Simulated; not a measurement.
Results of a calculation; reference values are marked as such.
The nuclear charge of the americium ion Am2+ is varied continuously with 93 electrons held in [Rn] 5f7. Level of theory: scalar-relativistic Kohn-Sham, LDA (Slater exchange, Perdew-Wang correlation), spin-polarised, spherical densities, finite nucleus; open shells are filled with parallel spins first (spin-orbit coupling, left out, can overturn this in heavy ions); Fermi nuclear charge, rms radius 5.9048 fm (a radial shooting solver on a logarithmic mesh with Libxc functionals). By the Hellmann-Feynman theorem dE/dZ = E(electron-nucleus)/Z, the electronic potential at the nucleus (averaged over a nucleus of fixed radius). The scalar-relativistic energy here is not variational (the density holds large components alone), so the two differ by a part that grows with Z.

| Z | E (hartree) | E(electron-nucleus)/Z (hartree) | HOMO | e(HOMO) (eV) | <r> HOMO (bohr) |
|---|---|---|---|---|---|
| 94 | -29534.4705 | -798.037 | 5f | -5.464 | 1.509 |
| 94.1 | -29615.4237 | -799.495 | 5f | -6.481 | 1.480 |
| 94.2 | -29696.5274 | -800.954 | 5f | -7.550 | 1.454 |
| 94.3 | -29777.7819 | -802.414 | 5f | -8.664 | 1.430 |
| 94.4 | -29859.1871 | -803.875 | 5f | -9.820 | 1.409 |
| 94.5 | -29940.7432 | -805.336 | 5f | -11.015 | 1.389 |
| 94.6 | -30022.4504 | -806.799 | 5f | -12.245 | 1.370 |
| 94.7 | -30104.3087 | -808.262 | 5f | -13.509 | 1.352 |
| 94.8 | -30186.3183 | -809.727 | 5f | -14.805 | 1.336 |
| 94.9 | -30268.4793 | -811.194 | 5f | -16.130 | 1.320 |
| 95 | -30350.7920 | -812.661 | 5f | -17.485 | 1.306 |
| 95.1 | -30433.2564 | -814.130 | 5f | -18.867 | 1.292 |
| 95.2 | -30515.8727 | -815.601 | 5f | -20.275 | 1.278 |
| 95.3 | -30598.6411 | -817.073 | 5f | -21.710 | 1.265 |
| 95.4 | -30681.5618 | -818.547 | 5f | -23.169 | 1.253 |
| 95.5 | -30764.6350 | -820.022 | 5f | -24.652 | 1.241 |
| 95.6 | -30847.8608 | -821.500 | 5f | -26.158 | 1.230 |
| 95.7 | -30931.2394 | -822.978 | 5f | -27.688 | 1.219 |
| 95.8 | -31014.7711 | -824.459 | 5f | -29.239 | 1.208 |
| 95.9 | -31098.4560 | -825.941 | 5f | -30.813 | 1.198 |
| 96 | -31182.2943 | -827.425 | 5f | -32.408 | 1.188 |

The central difference of E at Z = 95 is -823.885 hartree, to compare with the third column; the second derivative is -15.2 hartree.

Time and hardware: 21 timed runs behind this took 0.27 to 0.34 s of wall time each (median 0.32 s), on one thread (processor not recorded).
